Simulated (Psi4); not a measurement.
H₄AlClO₂S, singlet, at a GFN2-xTB geometry (such geometries of metal compounds can be far from the true shape); B3LYP/pcseg-2 in Psi4.

Psi4 was given this input:
```
memory 2 GB

molecule {
0 1
Al    0.38272099    0.44117310    0.19629804
Cl    1.51992249   -0.54168986   -1.20225298
O     0.52683948   -0.02183823    1.78685886
H     0.98219266   -0.17087842    2.59995939
O    -0.28609969    1.91500014   -0.13904933
H    -0.43137504    2.73782022   -0.57627857
S    -1.85983257   -0.77163593    0.04946285
H    -1.39019861   -1.80718168    0.73843383
H    -2.14327148   -0.08540305    1.15042944
}

set {
  basis pcseg-2
}

energy('b3lyp')
print_variables()
```

The log (banner, timings and long lists left out):

```
   => Loading Basis Set <=

    Name: PCSEG-2
    Role: ORBITAL
    Keyword: BASIS

         ---------------------------------------------------------
                                   SCF
               by Justin Turney, Rob Parrish, Andy Simmonett
                          and Daniel G. A. Smith
                              RKS Reference
         ---------------------------------------------------------

  ==> Geometry <==

    Molecular point group: c1
    Full point group: C1

    Geometry (in Angstrom), charge = 0, multiplicity = 1:

       Center              X                  Y                   Z               Mass
    ------------   -----------------  -----------------  -----------------  -----------------
         AL           0.345333474559     0.446936722006     0.233728295489    26.981538530000
         CL           1.482534974559    -0.535926237994    -1.164822724511    34.968852682000
         O            0.489451964559    -0.016074607994     1.824289115489    15.994914619570
         H            0.944805144559    -0.165114797994     2.637389645489     1.007825032230
         O           -0.323487205441     1.920763762006    -0.101619074511    15.994914619570
         H           -0.468762555441     2.743583842006    -0.538848314511     1.007825032230
         S           -1.897220085441    -0.765872307994     0.086893105489    31.972071174400
         H           -1.427586125441    -1.801418057994     0.775864085489     1.007825032230
         H           -2.180658995441    -0.079639427994     1.187859695489     1.007825032230

  Running in c1 symmetry.

  Rotational constants: A =      0.08660  B =      0.05499  C =      0.04844 [cm^-1]
  Rotational constants: A =   2596.29360  B =   1648.56311  C =   1452.17892 [MHz]
  Nuclear repulsion =  361.214250049452858

  Charge       = 0
  Multiplicity = 1
  Electrons    = 66
  Nalpha       = 33
  Nbeta        = 33

  ==> Algorithm <==

  SCF Algorithm Type is DF.
  DIIS enabled.
  MOM disabled.
  Fractional occupation disabled.
  Guess Type is SAD.
  Energy threshold   = 1.00e-06
  Density threshold  = 1.00e-06
  Integral threshold = 1.00e-12

  ==> Primary Basis <==

  Basis Set: PCSEG-2
    Blend: PCSEG-2
    Number of shells: 80
    Number of basis functions: 218
    Number of Cartesian functions: 247
    Spherical Harmonics?: true
    Max angular momentum: 3

  ==> DFT Potential <==

   => LibXC <=

    Version 7.1.2
[...]
   @DF-RKS iter   4: -1254.05554312793356   -1.60099e-02   4.58484e-04 DIIS/ADIIS
   @DF-RKS iter   5: -1254.05991290363181   -4.36978e-03   5.17923e-05 DIIS
   @DF-RKS iter   6: -1254.05995822035152   -4.53167e-05   1.97916e-05 DIIS
   @DF-RKS iter   7: -1254.05996735078406   -9.13043e-06   4.66064e-06 DIIS
   @DF-RKS iter   8: -1254.05996771539731   -3.64613e-07   1.87221e-06 DIIS
   @DF-RKS iter   9: -1254.05996776963480   -5.42375e-08   5.69953e-07 DIIS
  Energy and wave function converged.

  ==> Post-Iterations <==

   Electrons on quadrature grid:
      Ntotal   =   66.0000170471 ; deviation = 1.705e-05

    Orbital Energies [Eh]
    ---------------------

    Doubly Occupied:

[...]
    Virtual:

[...]
    Final Occupation by Irrep:
              A
    DOCC [    33 ]
    NA   [    33 ]
    NB   [    33 ]

  @DF-RKS Final Energy: -1254.05996776963480

   => Energetics <=

    Nuclear Repulsion Energy =            361.2142500494528576
    One-Electron Energy =               -2454.8491512472219256
    Two-Electron Energy =                 913.4159190212878912
    DFT Exchange-Correlation Energy =     -73.8409855931535475
    Empirical Dispersion Energy =           0.0000000000000000
    VV10 Nonlocal Energy =                  0.0000000000000000
    Total Energy =                      -1254.0599677696347953

Computation Completed

Properties will be evaluated at   0.000000,   0.000000,   0.000000 [a0]

Properties computed using the SCF density matrix

 Multipole Moments:

 ------------------------------------------------------------------------------------
     Multipole            Electronic (a.u.)      Nuclear  (a.u.)        Total (a.u.)
 ------------------------------------------------------------------------------------

 L = 1.  Multiply by 2.5417464519 to convert [e a0] to [Debye]
 Dipole X            :          3.7392712           -4.6630430           -0.9237718
 Dipole Y            :         -0.7732039            0.7188503           -0.0543536
 Dipole Z            :         -3.8980685            4.6683731            0.7703046
 Magnitude           :                                                    1.2040257

 ------------------------------------------------------------------------------------

  Variable Map:
  ----------------------------------------------------------------------------
[...]
  Array Variable Map:
  ----------------------------------------------------------------------------
[...]
[...]
```
